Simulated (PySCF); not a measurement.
C4H6O2Si. Atoms are numbered in the order given.

```xyz
13

O      2.0751    -0.5095     0.0000
C      0.7423    -0.7249     0.0000
C      0.0534    -1.9795     0.0000
C     -1.2784    -1.6586     0.0000
O     -1.4541    -0.3273     0.0000
C     -0.2103     0.2795     0.0000
Si    -0.1034     2.1335     0.0000
H      2.5286    -1.3613     0.0000
H      0.4869    -2.9792     0.0000
H     -2.1836    -2.2634     0.0000
H      1.3407     2.5000     0.0000
H     -0.7676     2.7151     1.2066
H     -0.7676     2.7151    -1.2066
```

Geometry: r2SCAN-D4/def2-SVP. This is a generated structure with no PubChem entry under its InChIKey; it may be hypothetical. The values are those of a single conformer.

The numbers are results of PBE/def2-TZVP (PySCF), not measurements.

ESP charges are fitted to the potential on shells at 1.4 to 2.0 van der Waals radii. Atomic charges (e):

```json
[
 {"atom": "O1", "Mulliken": "-0.35", "ESP fit": "-0.55", "meta-Löwdin": "-0.44", "Löwdin": "0.11"},
 {"atom": "C2", "Mulliken": "0.09", "ESP fit": "0.27", "meta-Löwdin": "0.17", "Löwdin": "-0.33"},
 {"atom": "C3", "Mulliken": "-0.21", "ESP fit": "-0.47", "meta-Löwdin": "-0.24", "Löwdin": "-0.19"},
 {"atom": "C4", "Mulliken": "-0.01", "ESP fit": "-0.01", "meta-Löwdin": "0.04", "Löwdin": "-0.25"},
 {"atom": "O5", "Mulliken": "-0.16", "ESP fit": "-0.17", "meta-Löwdin": "-0.20", "Löwdin": "0.37"},
 {"atom": "C6", "Mulliken": "0.00", "ESP fit": "0.11", "meta-Löwdin": "-0.15", "Löwdin": "-0.36"},
 {"atom": "Si7", "Mulliken": "0.13", "ESP fit": "0.02", "meta-Löwdin": "0.42", "Löwdin": "0.26"},
 {"atom": "H8", "Mulliken": "0.31", "ESP fit": "0.45", "meta-Löwdin": "0.35", "Löwdin": "0.19"},
 {"atom": "H9", "Mulliken": "0.12", "ESP fit": "0.22", "meta-Löwdin": "0.13", "Löwdin": "0.14"},
 {"atom": "H10", "Mulliken": "0.13", "ESP fit": "0.17", "meta-Löwdin": "0.14", "Löwdin": "0.13"},
 {"atom": "H11", "Mulliken": "-0.01", "ESP fit": "0.01", "meta-Löwdin": "-0.07", "Löwdin": "-0.02"},
 {"atom": "H12", "Mulliken": "-0.03", "ESP fit": "-0.02", "meta-Löwdin": "-0.08", "Löwdin": "-0.03"},
 {"atom": "H13", "Mulliken": "-0.03", "ESP fit": "-0.02", "meta-Löwdin": "-0.08", "Löwdin": "-0.03"}
]
```

Computed Mayer and Wiberg (Löwdin basis) orders of the bonds:
```tsv
bond	Mayer	Wiberg
O1–C2	1.23	1.71
C2–C3	1.23	1.37
C3–C4	1.57	1.77
C4–O5	1.19	1.63
C2–C6	1.53	1.59
O5–C6	1.04	1.44
C6–Si7	1.02	1.17
O1–H8	0.89	0.99
C3–H9	0.94	0.84
C4–H10	0.96	0.87
Si7–H11	0.95	0.94
Si7–H12	0.94	0.95
Si7–H13	0.94	0.95
```
